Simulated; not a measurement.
Molecular dynamics of H$_{21}$ClO$_{10}$

Input file:

```yaml
accuracy: low
crystal:
  lattice:
    - [7.69869, 0.0, 0.0]
    - [0.0, 7.69869, 0.0]
    - [0.0, 0.0, 7.69869]
  atoms:
    - { symbol: O, position: [0.23179814, 0.45976868, 0.84960084] }
    - { symbol: H, position: [0.13420607, 0.45002808, 0.76202968] }
    - { symbol: H, position: [0.17409968, 0.49899346, 0.95489023] }
    - { symbol: O, position: [0.68634929, 0.98299454, 0.78186702] }
    - { symbol: H, position: [0.6470212, 1.0951656, 0.73708017] }
    - { symbol: H, position: [0.58937526, 0.90354895, 0.75516716] }
    - { symbol: O, position: [0.4708938, 0.45100665, 0.18224461] }
    - { symbol: H, position: [0.44885651, 0.33168228, 0.2178239] }
    - { symbol: H, position: [0.46775904, 0.44720933, 0.05475281] }
    - { symbol: O, position: [0.30872525, 0.72756574, 0.35809212] }
    - { symbol: H, position: [0.34214425, 0.62221585, 0.29462625] }
    - { symbol: H, position: [0.21715917, 0.78241173, 0.28836186] }
    - { symbol: O, position: [0.12771226, 0.16168678, 0.43475421] }
    - { symbol: H, position: [0.0976897, 0.13680621, 0.31437629] }
    - { symbol: H, position: [0.07315585, 0.06037603, 0.496665] }
    - { symbol: O, position: [0.27482747, 0.05370824, 0.90002637] }
    - { symbol: H, position: [0.30150995, -0.03771823, 0.81041148] }
    - { symbol: H, position: [0.24510697, 0.16248563, 0.8420807] }
    - { symbol: O, position: [0.37479452, 0.7817577, 0.70661202] }
    - { symbol: H, position: [0.3395207, 0.76659721, 0.58389611] }
    - { symbol: H, position: [0.33126074, 0.6755571, 0.76390819] }
    - { symbol: O, position: [0.69203113, 0.80399823, 0.3529768] }
    - { symbol: H, position: [0.59340359, 0.88149073, 0.37661046] }
    - { symbol: H, position: [0.62926848, 0.69671864, 0.32529214] }
    - { symbol: O, position: [0.97603571, 0.41845779, 0.62179231] }
    - { symbol: H, position: [0.95157184, 0.52723293, 0.56172021] }
    - { symbol: H, position: [1.02520021, 0.33490221, 0.53429162] }
    - { symbol: O, position: [0.96549171, 0.88777911, 0.57954854] }
    - { symbol: H, position: [0.87980514, 0.92103212, 0.66983261] }
    - { symbol: H, position: [0.88667971, 0.85423301, 0.48475342] }
    - { symbol: Cl, position: [0.02110473, 0.89400187, 0.10662609] }
    - { symbol: H, position: [0.14695212, 0.98037219, -0.00122482] }
basis:
  ecutwfc: 420.0
kpoints:
  mp_grid: { grid: [1, 1, 1] }
hamiltonian:
  xc: pbe
  dispersion: d3bj
scf:
  occupations: { method: fermi_dirac, width: 0.02 }
  lower_state_search: "off"
md:
  timestep: 0.5
  n_steps: 240
  ensemble: nvt_langevin
  temperature: 700.0
  initial_velocities: maxwell_boltzmann
  seed: 947567
  friction: 0.02
```

Command:

```bash
$ dft run input.yaml --threads 1 --pin off --max-ram 3072MiB --backend cpu --events-out ev --progress --plain --runs-dir out
```

It starts from a partly relaxed structure (largest force component 0.76 eV/Å).

Output, in part (step lines):

```
md step     0: t =     0.00 fs  T =   678.1 K  F+E_penalty+E_count = -7093.37124073 eV  E_kin = 2.804942 eV  (8 SCF iters)
md step     1: t =     0.50 fs  T =   672.6 K  F+E_penalty+E_count = -7093.30157902 eV  E_kin = 2.781962 eV  (7 SCF iters)
md step     2: t =     1.00 fs  T =   606.3 K  F+E_penalty+E_count = -7093.12738314 eV  E_kin = 2.507869 eV  (7 SCF iters)
md step     3: t =     1.50 fs  T =   571.1 K  F+E_penalty+E_count = -7092.90732832 eV  E_kin = 2.362167 eV  (7 SCF iters)
md step     4: t =     2.00 fs  T =   523.9 K  F+E_penalty+E_count = -7092.70123495 eV  E_kin = 2.166970 eV  (7 SCF iters)
md step     5: t =     2.50 fs  T =   495.7 K  F+E_penalty+E_count = -7092.55106564 eV  E_kin = 2.050394 eV  (6 SCF iters)
md step     6: t =     3.00 fs  T =   482.2 K  F+E_penalty+E_count = -7092.48757511 eV  E_kin = 1.994588 eV  (6 SCF iters)
md step     7: t =     3.50 fs  T =   490.6 K  F+E_penalty+E_count = -7092.50545205 eV  E_kin = 2.029428 eV  (6 SCF iters)
[... lines left out ...]
md step   240: t =   120.00 fs  T =   829.1 K  F+E_penalty+E_count = -7091.28998235 eV  E_kin = 3.429498 eV  (8 SCF iters)
```

The steps, from the saved trajectory:

```csv
time (fs),T (K),potential energy less start (eV)
0.0,678,0.000
4.0,500,0.791
8.0,525,1.171
12.0,442,1.654
16.0,470,1.845
20.0,518,1.529
24.0,556,1.783
28.0,754,1.624
32.0,787,1.600
36.0,659,1.948
40.0,651,2.123
44.0,569,2.387
48.0,585,2.109
52.0,665,2.169
56.0,635,2.111
60.0,671,2.151
64.0,685,1.984
68.0,614,1.961
72.0,629,2.040
76.0,716,1.737
80.0,751,1.801
84.0,637,2.111
88.0,708,2.002
92.0,654,2.276
96.0,730,2.069
100.0,756,1.938
104.0,648,2.202
108.0,742,1.863
112.0,808,1.823
116.0,904,1.517
120.0,829,2.081
```

All steps were run. A run of 0.12 ps of so small a system gives no equilibrium averages. Limits of this set-up: coarse k mesh, low accuracy level.

Mean squared displacements from the first frame to the last, about the centre of mass: O 0.55 Å², H 1.15 Å², Cl 0.15 Å².

Last frame:

```xyz
32
Lattice="7.6987 0.0000 0.0000 0.0000 7.6987 0.0000 0.0000 0.0000 7.6987" Properties=species:S:1:pos:R:3
O 1.278 4.571 6.791
H 0.630 4.086 6.333
H 0.782 5.050 7.520
O 5.149 8.609 6.173
H 5.426 9.425 5.672
H 5.666 8.423 6.927
O 4.025 2.959 0.750
H 3.443 3.744 0.338
H 3.635 2.933 1.642
O 1.993 5.835 3.141
H 1.643 4.962 3.458
H 1.244 6.227 2.623
O 1.382 1.008 3.938
H 1.510 0.954 2.924
H 0.575 0.401 3.974
O 2.279 0.662 6.917
H 2.500 -0.474 5.901
H 2.253 1.421 6.226
O 2.727 6.381 5.446
H 2.321 6.277 4.518
H 2.146 5.522 5.910
O 5.161 5.372 2.962
H 4.744 5.386 2.094
H 5.961 5.916 2.780
O 7.238 3.121 5.119
H 6.654 3.644 4.509
H 7.946 2.718 4.525
O 6.744 7.304 4.592
H 6.353 7.879 5.151
H 5.890 6.811 4.251
Cl 0.096 6.607 0.940
H 1.537 8.240 -0.158
```

Time of the run: 9.7 min on 1 thread of Arm Neoverse V1 (shared host), peak memory 0.44 GiB.
